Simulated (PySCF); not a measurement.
Wall times of GIAO shielding runs at PBE0/pcSseg-1 with PySCF (density fitting, gas phase, population analyses included), each on 1 thread of an Arm Neoverse V2, shared host:

```csv
SMILES,atoms,basis functions,SCF cycles,wall time (s)
CCC(=O)Cl,10,117,14,8.4
CCC(=O)Cl,10,117,14,7.7
C[CH+]c1ccccc1,17,181,13,20
CC1(C)C(C)(C)C1(F)F,21,213,13,35
C=C[C@H]1CCCCS1(=O)=O,22,237,15,55
CS(=O)(=O)/C=C\C1CCC1,22,237,15,54
COC1=C(C2CC2)C(=O)OC1=O,20,244,15,56
CN1CCC(N([SiH3])[SiH3])=C1F,23,249,14,64
```

Problem. How does the time grow with the number of basis functions N?

Solution. A log–log fit gives t ∝ N^2.7 over this range; fixed costs weigh on the small cases, and a shared host adds scatter.

Problem. Estimate size and time for `ClC[C@@H]1CO1`, `NCC(F)(F)[Si@H]1C[SiH2][SiH2]1`, `CP(C(F)=C(F)F)n1cccc1`, `C=[CH][AlH][Br]`.

Solution. ClC[C@@H]1CO1: 117 functions, 6.4 s measured (the fit gives 7.6 s); NCC(F)(F)[Si@H]1C[SiH2][SiH2]1: 229 functions, 55 s measured (the fit gives 47 s); CP(C(F)=C(F)F)n1cccc1: 246 functions, 46 s measured (the fit gives 57 s); C=[CH][AlH][Br]: 119 functions, 7.9 s measured (the fit gives 8 s).
